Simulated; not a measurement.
Total energies of CH₆AlClOSi.

Z-matrix (Å, degrees):
```
Al
Si 1 2.447
C 1 2.015 2 114.6
Cl 1 2.262 2 112.0 3 73.2
H 1 1.587 2 125.1 3 -146.5
H 2 1.494 1 112.1 3 89.1
H 2 1.492 1 112.2 3 -31.0
H 2 1.492 1 112.0 3 -151.3
O 3 1.301 1 124.1 2 7.0
H 3 1.096 1 121.1 2 177.0
H 9 0.968 3 113.2 1 160.3
```

The species carries charge 0 and has multiplicity 1. The bonds changed during the relaxation, so this is another structure than the one it started from. The geometry is a stationary point of PBE0-D4/def2-TZVP. It is one conformer, not always the lowest. Basis def2-TZVPP.

RPA on PBE orbitals: Hartree–Fock energy of these orbitals -1106.57154 Eh, correlation -1.38216 Eh (frozen core).

```tsv
functional	energy without D4 (Eh)	D4 term (kJ/mol)
LDA (SPW92)	-1104.49584	–
revPBE	-1108.90001	-68.5
BLYP	-1109.09330	-54.8
B97M-V	-1108.86227	–
B3LYP	-1109.19688	-41.7
r2SCANh	-1108.97506	-6.9
r2SCAN0	-1108.95747	-7.7
HSE06 (plane-wave form)	-1108.58622	-20.9
BHLYP	-1109.06760	-34.9
CAM-B3LYP	-1109.10597	-23.0
LC-ωPBE	-1108.75819	–
ωB97X-V	-1108.94032	–
ωB97M-V	-1109.01750	–
B2PLYP	-1108.67350	–
```

(1) Give the same for PBE, r2SCAN, PBE0, PBE-QIDH. (Estimate.)

B3LYP takes the VWN-RPA correlation (the form of Gaussian; ORCA's B3LYP/G). HSE06 is the plane-wave form, built on full-range PBE exchange. The double hybrids freeze the cores in their second-order part.

Answers

(1) The calculation gave: 
```tsv
functional	energy without D4 (Eh)	D4 term (kJ/mol)
PBE	-1108.51999	-25.7
r2SCAN	-1108.98777	-6.4
PBE0	-1108.61243	-22.2
PBE-QIDH	-1108.33551	–
```

LC-ωPBE has ω = 0.4 bohr⁻¹.

Wall times of runs on this molecule (11 atoms): LC-wPBE/def2-TZVPP single point, 3.3 s; PBE0-D4/def2-TZVPP single point, 4.1 s; wB97X-V/def2-TZVPP single point, 10 s; wB97M-V/def2-TZVPP single point, 16 s; PBE0-D4/def2-TZVP relaxation, 74 s; PBE0-D4/def2-TZVP vibrational analysis, 3.3 min. They ran on 4 threads of Arm Neoverse V2. The hosts were shared, and the program was a development build.
